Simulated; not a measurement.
Q: The mean radii <r> (bohr) of the occupied orbitals of an atom or ion are listed with their occupations. All-electron calculation, scalar-relativistic Kohn-Sham, BLYP, spin-polarised, spherical densities, finite nucleus; Fermi nuclear charge, rms radius of each element as measured or else 0.836 A^(1/3) + 0.57 fm. Program: a radial shooting solver on a logarithmic mesh with Libxc functionals.

orbital  occ.      <r>
1s up       1  0.01554
1s down     1  0.01554
2s up       1  0.06502
2s down     1  0.06498
2p up       3  0.05923
2p down     3  0.05918
3s up       1   0.1606
3s down     1   0.1607
3p up       3   0.1605
3p down     3   0.1608
3d up       3   0.1431

Name the element and its charge. Open shells, if any, are filled with parallel spins first.

A: Z = 84, polonium, charge +63: Po63+ in [Ar] 3d3. The 1s radius gives Z: for a bare nucleus <r> = (2 gamma + 1)/(2Z) with gamma = sqrt(1 - (Z/c)^2), 0.01536 bohr for Z = 84, and screening makes it slightly larger (0.01554 here). The occupations add up to 21, and the charge is Z minus that.

The run behind this took 0.13 s of wall time on one thread (processor not recorded).
